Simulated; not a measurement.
Results of a calculation; reference values are marked as such.
Valence configurations of the lawrencium ion Lr3+ (all share [Rn]). Code: a radial shooting solver on a logarithmic mesh with Libxc functionals. Model: non-relativistic Kohn-Sham, PBEsol, spin-polarised, spherical densities, point nucleus; open shells are filled with parallel spins first (spin-orbit coupling, left out, can overturn this in heavy ions); relativity is left out, which matters for an element this heavy. Energies are relative to 5f14; eigenvalues in eV for spin up.

valence,E (eV),moment (Bohr magnetons),e(5f),e(6d),e(7p),e(7s)
5f14,0.000,0,-47.159,-,-,-
5f13.5 6d0.5,11.520,1,-50.393,-26.116,-,-
5f13.5 7p0.5,16.052,1,-52.541,-,-18.369,-
5f13 6d1,23.903,2,-53.631,-27.206,-,-
5f13 6d0.5 7p0.5,28.799,2,-55.796,-28.688,-18.719,-
5f13 7s1,29.173,2,-57.063,-,-,-24.028
5f13 7p1,33.857,2,-57.952,-,-19.814,-
5f12 7s2,65.926,2,-67.211,-,-,-25.762
5f12 7p2,75.145,4,-68.840,-,-22.149,-

NIST lists [Rn] 5f14 as the ground configuration; this level of theory agrees among the configurations tried. The energies are those of spherical high-spin densities, not of single terms. Relativity is left out, which favours d and f over s occupation in heavy atoms.

Time and hardware: 9 timed runs behind this took 0.25 to 0.28 s of wall time each (median 0.27 s), on one thread (processor not recorded).
